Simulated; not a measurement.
## Cost against result

The pair of Cl⁻ (SMILES [Cl-], atom 1) and C$_{2}$H$_{4}$O (SMILES CC=O, atoms 2–8), both closed shells, in one local arrangement (a lower one may exist), relaxed at PBE0-D4/def2-TZVPD:

| atom | x (Å) | y (Å) | z (Å) |
| --- | --- | --- | --- |
| Cl1 | 0.1116 | -0.9096 | -2.8044 |
| C2 | -0.5140 | 0.5090 | 0.2426 |
| C3 | 0.6509 | -0.3266 | 0.6411 |
| O4 | 1.3217 | -0.1461 | 1.6336 |
| H5 | -0.4169 | 0.7338 | -0.8266 |
| H6 | -0.6086 | 1.3930 | 0.8752 |
| H7 | -1.4174 | -0.1081 | 0.3085 |
| H8 | 0.8726 | -1.1452 | -0.0699 |

Interaction energies are counterpoise-corrected; the time is that of the whole pair.

Computed with an electronic-structure code (basis: as named in each row); correlated methods freeze the cores. B3LYP uses VWN-RPA correlation. Extrapolation: Hartree–Fock as exp(−7.88 √X), correlation as X^−2.97.

Times are rough, for one single point on 4 threads of a shared host (Arm Neoverse V1).

The estimate by CCSD(T) at an estimated basis limit (MP2 extrapolated from triple and quadruple zeta, plus CCSD(T) − MP2 in triple zeta) is -53.6 kJ/mol.

| method | basis | time (s) | interaction energy (kJ/mol) | method less estimate |
| --- | --- | --- | --- | --- |
| HF | STO-3G | under 1 | -21.5 | 32.1 |
| PBE-D4 | STO-3G | under 1 | -42.5 | 11.1 |
| B3LYP-D4 | 6-31G | under 1 | -55.2 | -1.6 |
| SPW92 | def2-SVP | under 1 | -68.0 | -14.4 |
| PBE-D4 | def2-SVP | under 1 | -57.2 | -3.6 |
| PBE0-D4 | def2-SVP | under 1 | -58.4 | -4.8 |
| CCSD(T) | def2-SVP | 1 | -42.3 | 11.3 |
| PBE-D4 | def2-TZVPPD | 2 | -54.4 | -0.8 |
| revPBE-D4 | def2-TZVPPD | 2 | -53.9 | -0.3 |
| BLYP-D4 | def2-TZVPPD | 2 | -52.3 | 1.3 |
| PBE0-D4 | def2-TZVPPD | 2 | -55.5 | -1.9 |
| HSE06-D4 | def2-TZVPPD | 2 | -55.4 | -1.8 |
| B3LYP-D4 | def2-TZVPPD | 2 | -54.2 | -0.6 |
| wB97M-V | def2-SVP | 3 | -54.2 | -0.6 |
| r2SCAN-D4 | def2-TZVPPD | 3 | -53.7 | -0.1 |
| B2PLYP | def2-TZVPPD | 4 | -48.1 | 5.6 |
| wB97X-V | def2-TZVPPD | 5 | -54.4 | -0.7 |
| B97M-V | def2-TZVPPD | 6 | -52.6 | 1.0 |
| wB97M-V | def2-TZVPPD | 6 | -54.3 | -0.7 |
| MP2 | def2-QZVPPD | 15 | -52.3 | 1.3 |
| CCSD(T) | def2-TZVPPD | 74 | -50.1 | 3.5 |

T1 diagnostic: at most 0.015.
